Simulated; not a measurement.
Values are calculated unless marked as measured or tabulated.
Sg1.25+, configuration [Rn] 5f14 7s2 6d(up 2, down 0.75) (fractional occupations, a model configuration).

Code: a radial shooting solver on a logarithmic mesh with Libxc functionals. Model: scalar-relativistic Kohn-Sham, LDA (Slater exchange, Perdew-Wang correlation), spin-polarised, spherical densities, finite nucleus; Fermi nuclear charge, rms radius 5.97 fm (estimated from 0.836 A^(1/3) + 0.57 fm).

Energy parts (eV):
total: -1100289.39
kinetic: 1393307.17
electron-nucleus: -2875452.24
Hartree: 398044.72
exchange-correlation: -16189.04

Orbitals (lengths in bohr, moments of r in powers of bohr; <r^-3> diverges for s and p1/2):
1s down: occ. 1; eigenvalue (eV) -165594.0; <r^4> 8.816e-08; <r> 0.01088; <1/r> 163.0
1s up: occ. 1; eigenvalue (eV) -165594.0; <r^4> 8.816e-08; <r> 0.01088; <1/r> 163.0
2s up: occ. 1; eigenvalue (eV) -32833.86; <r^4> 0.00001115; <r> 0.04561; <1/r> 38.53
2s down: occ. 1; eigenvalue (eV) -32833.83; <r^4> 0.00001115; <r> 0.04561; <1/r> 38.53
2p up: occ. 3; eigenvalue (eV) -25609.29; <r^4> 0.00001217; <r^-3> 89150; <r> 0.04466; <1/r> 29.09
2p down: occ. 3; eigenvalue (eV) -25609.26; <r^4> 0.00001217; <r^-3> 89150; <r> 0.04466; <1/r> 29.09
3s up: occ. 1; eigenvalue (eV) -8663.827; <r^4> 0.0003935; <r> 0.1184; <1/r> 13.92
3s down: occ. 1; eigenvalue (eV) -8663.816; <r^4> 0.0003935; <r> 0.1184; <1/r> 13.92
3p up: occ. 3; eigenvalue (eV) -6718.547; <r^4> 0.0005385; <r^-3> 22900; <r> 0.1263; <1/r> 11.34
3p down: occ. 3; eigenvalue (eV) -6718.536; <r^4> 0.0005385; <r^-3> 22900; <r> 0.1263; <1/r> 11.34
3d up: occ. 5; eigenvalue (eV) -5391.863; <r^4> 0.0004272; <r^-3> 2178; <r> 0.1160; <1/r> 10.31
3d down: occ. 5; eigenvalue (eV) -5391.844; <r^4> 0.0004272; <r^-3> 2178; <r> 0.1160; <1/r> 10.31
4s up: occ. 1; eigenvalue (eV) -2397.576; <r^4> 0.007462; <r> 0.2532; <1/r> 6.106
4s down: occ. 1; eigenvalue (eV) -2397.553; <r^4> 0.007462; <r> 0.2532; <1/r> 6.106
4p up: occ. 3; eigenvalue (eV) -1766.279; <r^4> 0.01141; <r^-3> 6476; <r> 0.2798; <1/r> 5.112
4p down: occ. 3; eigenvalue (eV) -1766.257; <r^4> 0.01141; <r^-3> 6476; <r> 0.2798; <1/r> 5.112
4d up: occ. 5; eigenvalue (eV) -1261.070; <r^4> 0.01390; <r^-3> 576.0; <r> 0.2888; <1/r> 4.595
4d down: occ. 5; eigenvalue (eV) -1261.045; <r^4> 0.01390; <r^-3> 576.0; <r> 0.2888; <1/r> 4.595
4f up: occ. 7; eigenvalue (eV) -770.1287; <r^4> 0.01324; <r^-3> 134.5; <r> 0.2763; <1/r> 4.249
4f down: occ. 7; eigenvalue (eV) -770.1051; <r^4> 0.01324; <r^-3> 134.5; <r> 0.2763; <1/r> 4.249
5s up: occ. 1; eigenvalue (eV) -590.8510; <r^4> 0.1136; <r> 0.5056; <1/r> 2.870
5s down: occ. 1; eigenvalue (eV) -590.8021; <r^4> 0.1136; <r> 0.5056; <1/r> 2.870
5p up: occ. 3; eigenvalue (eV) -383.7315; <r^4> 0.2007; <r^-3> 1771; <r> 0.5792; <1/r> 2.393
5p down: occ. 3; eigenvalue (eV) -383.6857; <r^4> 0.2006; <r^-3> 1771; <r> 0.5792; <1/r> 2.393
5d up: occ. 5; eigenvalue (eV) -205.0462; <r^4> 0.3665; <r^-3> 135.2; <r> 0.6617; <1/r> 2.025
5d down: occ. 5; eigenvalue (eV) -204.9934; <r^4> 0.3661; <r^-3> 135.2; <r> 0.6616; <1/r> 2.025
6s up: occ. 1; eigenvalue (eV) -102.8566; <r^4> 2.411; <r> 1.080; <1/r> 1.245
6s down: occ. 1; eigenvalue (eV) -102.5808; <r^4> 2.395; <r> 1.078; <1/r> 1.247
6p up: occ. 3; eigenvalue (eV) -52.4975; <r^4> 6.495; <r^-3> 296.5; <r> 1.365; <1/r> 0.9533
6p down: occ. 3; eigenvalue (eV) -51.9990; <r^4> 6.439; <r^-3> 298.9; <r> 1.361; <1/r> 0.9562
5f up: occ. 7; eigenvalue (eV) -41.7394; <r^4> 1.448; <r^-3> 19.79; <r> 0.8626; <1/r> 1.521
5f down: occ. 7; eigenvalue (eV) -41.5931; <r^4> 1.428; <r^-3> 19.85; <r> 0.8606; <1/r> 1.524
7s up: occ. 1; eigenvalue (eV) -16.7365; <r^4> 101.1; <r> 2.724; <1/r> 0.4622
7s down: occ. 1; eigenvalue (eV) -16.1951; <r^4> 105.9; <r> 2.751; <1/r> 0.4572
6d up: occ. 2; eigenvalue (eV) -14.7085; <r^4> 45.41; <r^-3> 10.77; <r> 2.108; <1/r> 0.6050
6d down: occ. 0.75; eigenvalue (eV) -14.0628; <r^4> 47.62; <r^-3> 10.73; <r> 2.122; <1/r> 0.6027

The highest occupied level is 6d down at -14.063 eV. Summed over all electrons, <r^2> = 69.42 bohr^2, which gives a Langevin (diamagnetic) susceptibility term of -55 x 10^-6 cm^3/mol. The electron density at the nucleus is 2.33e+07 e/bohr^3 (large components only).

Timing: the run behind this needed 0.37 s on one thread (processor not recorded).
